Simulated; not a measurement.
Removal energies from the neptunium ion Np4+, [Rn] 5f3, by Delta-SCF beside the eigenvalue of the level emptied. Calculated with a radial shooting solver on a logarithmic mesh with Libxc functionals: non-relativistic Kohn-Sham, PBE, spin-polarised, spherical densities, point nucleus. Open shells are filled with parallel spins first.

removed from         final configuration  Delta-SCF (eV)  -eigenvalue (eV)
5f                              [Rn] 5f2          57.728            49.623
6p                          [Hg] 5f3 6p5          62.626            56.777
6s            [Xe] 4f14 5d10 5f3 6s1 6p6          78.015            71.709
5d             [Xe] 4f14 5d9 5f3 6s2 6p6          158.47            148.73

Cost: 5 timed runs behind this took 0.25 to 0.28 s of wall time each (median 0.26 s), on one thread (processor not recorded).
